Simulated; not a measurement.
A nudged elastic band was laid between two geometries of H3P + H4Sn (9 atoms, charge 0, multiplicity 1).

Computed with an electronic-structure code, RKS PBE0-D4/def2-SVP.

```yaml
movable_images: 5
climbing_image: yes
spring: 5.0 eV/Å²
optimiser: quadratic models (default)
start_path: through a guess of the saddle point
force_threshold: 0.05 eV/Å
iteration_limit: 60
end_points: relaxed
```

First end point:

```xyz
9
Properties=species:S:1:pos:R:3
Sn 0.514 -0.079 -0.185
H 0.849 -0.151 1.492
H 1.973 0.144 -1.052
H -0.543 1.230 -0.495
H -0.228 -1.539 -0.679
P -3.443 0.210 1.547
H -2.964 -0.628 0.494
H -3.721 -0.899 2.404
H -2.138 0.402 2.094
```

Last end point:

```xyz
9
Properties=species:S:1:pos:R:3
Sn -0.596 -0.189 -0.631
H 0.173 0.363 3.419
H 0.885 -0.029 0.214
H -0.730 1.061 -1.794
H -0.643 -1.711 -1.420
P -2.485 0.085 1.018
H -3.475 -0.315 0.067
H -2.335 -1.240 1.534
H -0.496 0.663 3.213
```

Problem. What changes between the two ends?

Solution. Bonds broken: Sn1–H2, P6–H9. Bonds formed: Sn1–P6, H2–H9. H3P + H4Sn becomes H2 + H5PSn.

Problem. What energy profile does the band end with?

Solution. The run converged. The highest image is number 3 of 0 to 6, 2.66 eV above the first end and 2.78 eV above the last; the last end lies 0.13 eV below the first. Neighbouring images differ by up to 2.7 eV, so the band resolves the path poorly. A vibrational analysis at the climbing image gives one clearly imaginary mode, 1636i cm⁻¹: a first-order saddle point. The orbitals stay closed-shell, which can raise the energy where a bond breaks towards radicals; this wasn't checked here.

```
image  path coordinate (Å)  energy (eV)  Sn1–H2 (Å)  P6–H9 (Å)  Sn1–P6 (Å)
    0                 0.00         0.00        1.71       1.43        4.33
    1                 2.05         0.00        1.71       1.43        4.50
    2                 4.11         0.02        1.71       1.43        3.95
    3                 6.16         2.66        2.02       1.94        2.92
    4                 8.49        -0.06        3.52       3.11        2.53
    5                10.82        -0.09        3.90       4.22        2.53
    6                13.15        -0.13        4.16       3.02        2.52
```

Problem. What is the geometry of the highest image?

Solution. 
```xyz
9
Properties=species:S:1:pos:R:3
Sn -0.145 0.104 -0.170
H -0.144 -0.643 1.710
H 1.585 0.117 0.045
H -0.606 1.734 -0.415
H -0.543 -1.142 -1.260
P -2.890 -0.149 0.791
H -2.964 -1.428 1.428
H -2.886 0.582 2.021
H -1.107 -0.487 1.469
```

The band took 28 iterations and of the order of 9 core-minutes.

Run time: 9 min on 1 thread of AMD EPYC 7R43 64-Core Processor (Zen 3), with other jobs on the host, peak memory 0.18 GiB.
